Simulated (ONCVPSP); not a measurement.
Cr: ONCV pseudisation with PBEsol, scalar-relativistic reference atom.

Cr (Z = 24), optimised norm-conserving Vanderbilt (ONCV), made with ONCVPSP 4.0.1 (PBEsol, scalar-relativistic). Core [Ne], reference 3s2 3p6 3d5 4s1. Waves: 3s+4s: rc 1.50 bohr, ncon 4, nbas 9, qcut 6.5 1/bohr, 2 projectors; 3p: rc 1.05 bohr, ncon 4, nbas 8, qcut 9 1/bohr, 3 projectors, debl 3.3 Ha; 3d: rc 1.95 bohr, ncon 4, nbas 8, qcut 8.1 1/bohr, 2 projectors, debl 3.1 Ha. Local part: polynomial inside 1.05 bohr (lpopt 5, dvloc0 0 Ha). Core correction: Teter function, fcfact 4.75, rcfact 1.45.

All-electron outer shells of the reference configuration (PBEsol, scalar-relativistic, ld1.x):

| shell | level (eV) | outermost node (bohr) | outermost maximum (bohr) |
| --- | --- | --- | --- |
| 2p | -560.29 | – | 0.20 |
| 3s | -73.77 | 0.36 | 0.78 |
| 3p | -45.34 | 0.33 | 0.80 |
| 4s | -4.02 | 1.12 | 2.74 |
| 3d | -2.93 | – | 0.84 |

Question: Does the generator finish with these settings?

Answer: Yes, a potential is produced and its reference levels are reproduced.

Question: Estimate the cutoffs (Ha) at which the residual kinetic energy of the hardest occupied pseudo-wave falls to 1 and 0.1 mHa per electron.

Answer: 25 Ha and 42 Ha.

Question: What does a ghost test show?

Answer: No bound ghost flagged; no localised positive-energy state flagged.

Its largest configuration-test error is +10 meV (3s2 3p6 3d4 4s0). 2 of 4 tests not solved or not reliable.

Run time: the ONCVPSP run behind this took 7.1 s (wall time) on one thread (processor not recorded).
